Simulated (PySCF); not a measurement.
**Computed properties of C₅H₅F, SMILES F/C=C/C=C=C**

C5H5F, SMILES C(=C=C)/C=C/F. Geometry: B3LYP-D3(BJ)/def2-SVP. The structure was generated by enumeration; whether it is a known compound was not checked. The values are those of a single conformer. All values are computed for the isolated molecule unless a solvent is named; none is compared with measurement here.

**Structure.** The optimised structure has Cs symmetry. All 27 harmonic modes at B3LYP-D3(BJ)/def2-SVP (PySCF) are real, so it is a minimum. With heavy atoms numbered as in [CH2:1]=[C:2]=[CH:3]/[CH:4]=[CH:5]/[F:6], the shortest bond between them is C1–C2 at 1.308 Å and the longest C3–C4 at 1.469 Å.

**Vibrations.** The strongest infrared lines (harmonic, unscaled, degenerate partners summed) lie at 1203 cm⁻¹ (152 km/mol, C 48 %, F 29 %, H 24 %), 1732 cm⁻¹ (103 km/mol, C 90 %, H 9 %), 720 cm⁻¹ (54 km/mol, C 78 %, F 12 %, H 10 %). The softest mode is at 49 cm⁻¹ and the zero-point energy is 51.1 kcal/mol.

**Electronic structure.** PBE0/def2-TZVP (PySCF) places the frontier levels at -6.56 and -0.98 eV, a gap of 5.58 eV, and gives a dipole moment of 1.33 D and a mean polarisability of 64.5 bohr³. PBE/def2-TZVP (PySCF) at the same geometry gives -5.49 and -1.87 eV, so its gap is 1.96 eV narrower. An orbital gap is neither the optical nor the fundamental gap.

**Excitations.** TDA-ωB97X/def2-SVPD (PySCF) has S1 at 5.39 eV (230 nm, f = 0.000, dark); the most intense of the 10 singlets computed lies at 5.75 eV (f = 0.49). T1 (TDA) is at 3.11 eV, 2.28 eV under S1. TDA-PBE/def2-SVPD (PySCF) puts S1 at 4.58 eV. No vertical singlet excitation falls in the visible range (under 3.1 eV).

**NMR.** GIAO shifts at PBE0/pcSseg-1 (PySCF) (non-relativistic, atoms alike by connectivity averaged): ¹³C from 85.8 to 226.5 ppm against TMS; ¹H from 5.6 to 7.5 ppm against TMS; ¹⁹F at -121.1 ppm against CFCl3.
